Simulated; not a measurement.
V I, 23 electrons, occupied as [Ar] 3d3 4s1 4p1 (not the ground configuration). Method: non-relativistic Kohn-Sham, r2SCAN, spin-unpolarised, spherical densities, point nucleus; meta-GGA in the generalised Kohn-Sham scheme; computed with a radial shooting solver on a logarithmic mesh with Libxc functionals.

Unscreened Slater integrals over Kohn-Sham orbitals (eV).

integral     value
F0(4p,4p)   5.5488
F2(4p,4p)   2.8720
F0(4p,4s)   6.2184
G1(4p,4s)   3.9214
F0(4p,3d)   7.1885
F2(4p,3d)   1.5203
G1(4p,3d)  0.77608
G3(4p,3d)  0.58074
F0(4p,3p)   7.3403
F2(4p,3p)   1.0452
G0(4p,3p)  0.22977
G2(4p,3p)  0.26049
F0(4s,4s)   7.2486
F0(4s,3d)   9.1025
G2(4s,3d)   1.3009
F0(4s,3p)   9.4031
G1(4s,3p)  0.49538
F0(3d,3d)   18.218
F2(3d,3d)   8.1988
F4(3d,3d)   5.0604
F0(3d,3p)   20.718
F2(3d,3p)   9.5892
G1(3d,3p)   11.920
G3(3d,3p)   7.1521
F0(3p,3p)   24.143
F2(3p,3p)   12.127

Derived for the open shells (J is the average intra-shell exchange parameter used in DFT+U). 3d: Racah B = F2/49 - 5 F4/441 = 0.1099 eV, C = 35 F4/441 = 0.4016 eV, C/B = 3.65, F4/F2 = 0.617, J = (F2 + F4)/14 = 0.9471 eV. 4p: J = F2/5 = 0.5744 eV.

The run behind this took 0.08 s of wall time on one thread (processor not recorded).
